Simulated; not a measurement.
Values are calculated unless marked as measured or tabulated.
Question: Ionisation of the nobelium ion No2+, [Rn] 5f14, to [Rn] 5f13 as the strength of local exchange is varied. Level of theory: Dirac Kohn-Sham, Slater X-alpha exchange (alpha = 2/3 is LDA exchange), no correlation, spin-unpolarised, spherical densities, point nucleus (a radial shooting solver on a logarithmic mesh with Libxc functionals).

| alpha | E(No2+) (hartree) | exchange (hartree) | IE (eV) | -e of the level emptied (eV) | <r> of it (bohr) |
|---|---|---|---|---|---|
| 0.613 | -36737.7345 | -509.3315 | 25.575 | 17.139 (5f7/2) | 1.090 |
| 0.624 | -36746.8754 | -518.6102 | 25.846 | 17.378 (5f7/2) | 1.088 |
| 0.667 | -36782.6317 | -554.9283 | 26.921 | 18.329 (5f7/2) | 1.078 |
| 0.881 | -36961.1372 | -736.7771 | 32.614 | 23.450 (5f7/2) | 1.034 |
| 0.891 | -36969.5012 | -745.3195 | 32.893 | 23.704 (5f7/2) | 1.033 |
| 0.977 | -37041.5145 | -818.9494 | 35.346 | 25.943 (5f7/2) | 1.017 |
| x | -36890.9595 | -665.1785 | 30.312 | 21.366 (5f7/2) | 1.051 |

Which alpha was used in the last row?

Answer: alpha = 0.797. NIST Atomic Spectra Database: 25.8 +/- 0.4 eV (semi-empirical). The Delta-SCF value meets it near alpha = 0.62. Spin polarisation and multiplet splitting are left out, so open shells lie too high by an amount that depends on their filling. Sharing an open shell by 2j + 1 raises it above the true ground level by a part of the spin-orbit splitting, which enters the differences from NIST.

Beside tabulated values, note that spin-unpolarised runs miss the spin-polarisation part of the exchange energy of open shells.

Run times: 14 timed runs behind this needed 0.22 to 0.24 s of wall time each (median 0.22 s), on one thread (processor not recorded).
